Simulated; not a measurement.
Ionisation of the mendelevium ion Md+, [Rn] 5f13 7s1, to [Rn] 5f13 as the strength of local exchange is varied. All-electron calculation, scalar-relativistic Kohn-Sham, Slater X-alpha exchange (alpha = 2/3 is LDA exchange), no correlation, spin-polarised, spherical densities, point nucleus; open shells are filled with parallel spins first (spin-orbit coupling, left out, can overturn this in heavy ions). Program: a radial shooting solver on a logarithmic mesh with Libxc functionals.

[
 {"alpha": "0.57", "E(Md+) (hartree)": "-35547.6209", "exchange (hartree)": "-454.9732", "IE (eV)": "11.858", "-e of the level emptied (eV)": "8.972 (7s)", "<r> of it (bohr)": "3.541"},
 {"alpha": "0.637", "E(Md+) (hartree)": "-35601.6824", "exchange (hartree)": "-509.2839", "IE (eV)": "12.280", "-e of the level emptied (eV)": "9.413 (7s)", "<r> of it (bohr)": "3.487"},
 {"alpha": "0.649", "E(Md+) (hartree)": "-35611.3744", "exchange (hartree)": "-519.0294", "IE (eV)": "12.357", "-e of the level emptied (eV)": "9.493 (7s)", "<r> of it (bohr)": "3.477"},
 {"alpha": "0.665", "E(Md+) (hartree)": "-35624.3014", "exchange (hartree)": "-532.0321", "IE (eV)": "12.459", "-e of the level emptied (eV)": "9.600 (7s)", "<r> of it (bohr)": "3.465"},
 {"alpha": "0.667", "E(Md+) (hartree)": "-35625.9177", "exchange (hartree)": "-533.6582", "IE (eV)": "12.472", "-e of the level emptied (eV)": "9.614 (7s)", "<r> of it (bohr)": "3.463"},
 {"alpha": "0.723", "E(Md+) (hartree)": "-35671.2042", "exchange (hartree)": "-579.2496", "IE (eV)": "12.835", "-e of the level emptied (eV)": "9.996 (7s)", "<r> of it (bohr)": "3.419"},
 {"alpha": "0.906", "E(Md+) (hartree)": "-35819.6229", "exchange (hartree)": "-729.0764", "IE (eV)": "14.063", "-e of the level emptied (eV)": "11.299 (7s)", "<r> of it (bohr)": "3.284"},
 {"alpha": "0.975", "E(Md+) (hartree)": "-35875.7542", "exchange (hartree)": "-785.9019", "IE (eV)": "14.542", "-e of the level emptied (eV)": "11.812 (7s)", "<r> of it (bohr)": "3.236"}
]

NIST Atomic Spectra Database: 12.4 +/- 0.4 eV (semi-empirical). The Delta-SCF value meets it near alpha = 0.66. Open shells are spherical and high-spin; term and fine-structure splittings are not resolved. Spin-orbit splitting is averaged out at the scalar-relativistic level.

Time and hardware: 16 timed runs behind this needed 0.46 to 0.52 s of wall time each (median 0.51 s), on one thread (processor not recorded).
